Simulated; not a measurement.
The numbers below are computed, except where a source is named.
Q: Coherent X-ray form factor from a spherical all-electron density. Level of theory: scalar-relativistic Kohn-Sham, LDA (Slater exchange, Perdew-Wang correlation), spin-polarised, spherical densities, finite nucleus; Fermi nuclear charge, rms radius of each element as measured or else 0.836 A^(1/3) + 0.57 fm (a radial shooting solver on a logarithmic mesh with Libxc functionals).

sin(theta)/lambda (1/angstrom),f0 (electrons)
0.05,98.832
0.1,95.722
0.15,91.453
0.2,86.658
0.25,81.732
0.3,76.932
0.4,68.267
0.5,61.097
0.6,55.222
0.8,46.205
1,39.592
1.25,33.339
1.5,28.320
2,20.620

The species is in the configuration that NIST lists as its ground one. Which atom or ion scatters so?

A: The mendelevium ion Md+, [Rn] 5f13 7s1. Extrapolating in s^2 from the first two rows gives f0(0) = 99.9, near the electron count 100; among species with that count, the fall with angle is slower the higher Z, and the table is that of Z = 101; from so few rows the species is fixed only to a neighbour or two.

The run behind this took 3.5 s of wall time on one thread (processor not recorded).
